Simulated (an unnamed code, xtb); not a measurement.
One start, two levels: Mo(O)3 (intended: SMILES [O]=[Mo](=[O])=[O]), positions of Mo1 and O4 exchanged.

```xyz
4

Mo     0.3484     1.5491     0.0058
O      1.0976    -1.0545     0.4668
O     -1.5174    -0.4500    -0.1181
O      0.0714    -0.0447    -0.3544
```
Charge 0, spin multiplicity 1.

With GFN2-xTB in xtb the first stationary point (minimum) lies 181.9 kcal/mol below the start; it rearranges (lost Mo1–O4; formed O2–O4); point group Cs.

Q: What does B3LYP (VWN5)/def2-TZVP with def2 ECPs, restricted in the unnamed code give from the same start?

A: A different structure: the first stationary point (minimum) lies 238.2 kcal/mol below the start; it rearranges (formed O2–O4); point group Cs.
Bonds (Å): Mo1–O2 1.912, Mo1–O3 1.675, Mo1–O4 1.912, O2–O4 1.442; angles (°): O2–Mo1–O3 129.7, O2–Mo1–O4 44.3, O3–Mo1–O4 129.7, Mo1–O2–O4 67.8, Mo1–O4–O2 67.8. GFN2-xTB: The multiplicity was held at 1; other spin states were not compared, and one may lie lower.
B3LYP (VWN5): Another start of this set ends 89.0 kcal/mol lower at this level (the intended structure, SMILES [O]=[Mo](=[O])=[O]; C3v). Bonds are judged by distance (1.2 times the sum of covalent radii, 1.32 for bridging hydrogen, 1.5 where pieces are held stiffly; atoms across a flat four-ring of two O, N, S or halogen bridges, and doubly bridged s-block atoms, are not joined).
